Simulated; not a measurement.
Problem. The mendelevium ion Md65+, 36 electrons, occupied as [Kr]. Calculated with a radial shooting solver on a logarithmic mesh with Libxc functionals: Dirac Kohn-Sham, BLYP, spin-unpolarised, spherical densities, finite nucleus; Fermi nuclear charge, rms radius 5.89 fm (estimated from 0.836 A^(1/3) + 0.57 fm).

Spin-orbit splittings of the eigenvalues, e(l+1/2) - e(l-1/2), with zeta = 2 splitting/(2l+1) and mean radii in bohr:

| shell | occ. | splitting (eV) | zeta (eV) | <r> j=l-1/2 | <r> j=l+1/2 |
|---|---|---|---|---|---|
| 2p | 6 | 6172 | 4114 | 0.03873 | 0.05021 |
| 3p | 6 | 1507 | 1005 | 0.1171 | 0.1365 |
| 3d | 10 | 291.7 | 116.7 | 0.1168 | 0.1223 |
| 4p | 6 | ? | ? | 0.2459 | 0.2738 |

Estimate the 4p splitting.

Solution. 518.1 eV (zeta = 345.4 eV).

Run time: the run behind this took 0.08 s of wall time on one thread (processor not recorded).
